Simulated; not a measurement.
Ni3+, 25 electrons, occupied as [Ar] 3d6.5 4p0.5 (fractional occupations, a model configuration).

Method: scalar-relativistic Kohn-Sham, LDA (Slater exchange, Perdew-Wang correlation), spin-polarised, spherical densities, finite nucleus; open shells are filled with parallel spins first; Fermi nuclear charge, rms radius 3.7757 fm; computed with a radial shooting solver on a logarithmic mesh with Libxc functionals.

Energy parts (hartree):
part                       energy
total                 -1515.37518
kinetic                1535.88298
electron-nucleus      -3599.34589
Hartree                 607.60034
exchange-correlation    -59.51261

Orbitals (lengths in bohr, moments of r in powers of bohr; <r^-3> diverges for s and p1/2; r(90%) holds 90 % of the orbital's charge):
orbital,occ.,eigenvalue (hartree),r(90%),<r^-3>,<r>,<1/r>
1s up,1,-302.8279,0.0968,-,0.05418,28.04
1s down,1,-302.8258,0.0968,-,0.05418,28.04
2s up,1,-37.73593,0.380,-,0.2456,6.053
2s down,1,-37.64905,0.380,-,0.2453,6.062
2p up,3,-32.73841,0.353,622.2,0.2157,5.948
2p down,3,-32.67101,0.352,623.9,0.2154,5.956
3s up,1,-5.76141,1.10,-,0.7327,1.941
3s down,1,-5.60227,1.10,-,0.7355,1.932
3p up,3,-4.30631,1.17,82.95,0.7633,1.805
3p down,3,-4.15054,1.18,81.76,0.7676,1.794
3d up,5,-1.96815,1.45,8.273,0.8649,1.495
3d down,1.5,-1.81758,1.49,8.042,0.8834,1.473
4s up,0,-1.33422,3.00,-,2.064,0.6420
4s down,0,-1.26296,3.07,-,2.102,0.6294
4p up,0.5,-1.02472,3.46,9.303,2.359,0.5565
4p down,0,-0.96320,3.56,8.701,2.424,0.5407
4d up,0,-0.60674,4.74,0.8079,3.209,0.4119
4d down,0,-0.56708,5.00,0.7314,3.379,0.3911

The highest occupied level is 4p up at -27.884 eV. The configuration is held as typed, so some empty levels lie below it. Spin moment in Bohr magnetons: 4. The electron density at the nucleus is 1.967e+04 e/bohr^3 (large components only). The density falls to 0.001 e/bohr^3 at r = 3.20 bohr. Summed over all electrons, <r^2> = 15.20 bohr^2, which gives a Langevin (diamagnetic) susceptibility term of -12 x 10^-6 cm^3/mol.

Time and hardware: the run behind this needed 0.2 s of wall time on one thread (processor not recorded).
